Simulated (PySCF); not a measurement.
Dipole moment and polarisability of `C[C@@]1(F)CC[SiH2][C@H](C#N)C1`

C7H12FNSi.
Geometry (PBE0-D3(BJ)/def2-SVP, Å), atoms numbered from 1 in this order:
```xyz
22
C7H12FNSi angstrom
C      2.1144   -0.2921   -0.6037
C      1.2196    0.0752    0.5651
F      1.9803   -0.0913    1.7191
C      0.8024    1.5466    0.5522
C     -0.0822    1.9611   -0.6260
Si    -1.6316    0.8948   -0.7149
C     -0.9642   -0.8802   -0.4377
C     -2.0522   -1.8164   -0.2320
N     -2.9445   -2.5353   -0.0587
C      0.0379   -0.8842    0.7308
H      2.4486   -1.3357   -0.5100
H      3.0024    0.3564   -0.6096
H      1.6034   -0.1782   -1.5703
H      1.7246    2.1501    0.5791
H      0.2818    1.7396    1.5055
H     -0.3628    3.0226   -0.5339
H      0.4655    1.8759   -1.5800
H     -2.3357    0.9835   -2.0265
H     -2.5696    1.2163    0.4014
H     -0.4530   -1.1761   -1.3711
H     -0.4806   -0.6179    1.6662
H      0.4449   -1.8974    0.8775
```

Level: CAM-B3LYP/def2-SVPD (PySCF), static field, nuclei fixed, core orbitals frozen in the response. The polarisability tensor in these axes (au):

```
x   118.81  10.25   3.74
y    10.25 111.76  -3.28
z     3.74  -3.28  94.32
```

Question: Give the principal values, the mean and the anisotropy Δα = √{½[(α1 − α2)² + (α2 − α3)² + (α1 − α3)²]}.

Answer: Principal values 92.35, 106.38 and 126.17 au; mean 108.30 au = 16.05 Å³ = 17.86 × 10⁻⁴⁰ C²·m²/J; Δα = 29.43 au (27 % of the mean).

Question: What is the dipole moment, and where does it point?

Answer: (2.75, 3.50, -2.10) D, 4.92 D in size, pointing from the negative to the positive side. Measured along this direction, the outermost atoms are N9 at the negative end and H17, H14, H12 and H16 at the positive end.

Question: Directions of the eigenvectors, and the extent of the frame along each?

Answer: Largest value along (0.82, 0.57, 0.04), where the nuclei span 6.53 Å; middle along (-0.52, 0.77, -0.37), 4.84 Å; least along (-0.24, 0.28, 0.93), 3.72 Å. The response follows the extents in order.

Question: What molar refraction does this α imply?

Answer: Lorentz–Lorenz: R = (4π/3)N_A α = 2.5225 cm³/(mol·Å³) × 16.05 Å³ = 40.5 cm³/mol, in the limit of long wavelengths.

Question: Find the Langevin capture rate constant for NH4+ (18.034 u) meeting this molecule (157.072 u), k = 2.342 × 10⁻⁹ cm³/s × √(α in Å³ / reduced mass in u).

Answer: The reduced mass is 16.18 u, so k = 2.33 × 10⁻⁹ cm³/s. The formula leaves out the permanent dipole, which adds to the capture rate.

Question: What would n − 1 = 2πNα be for an ideal gas of these molecules at 273.15 K and 1 atm, electronic part alone?

Answer: N = p/kT = 2.6868 × 10¹⁹ cm⁻³, so n − 1 = 2π × N × 16.05 × 10⁻²⁴ cm³ = 2709 × 10⁻⁶ at long wavelengths.

One conformer (not necessarily the lowest) at the PBE0-D3(BJ)/def2-SVP geometry, without solvent, vibrations or thermal averaging.

Timing: the TDDFT CAM-B3LYP/def2-SVPD run behind this (22 atoms in its input) needed 17 min on one thread (processor not recorded).
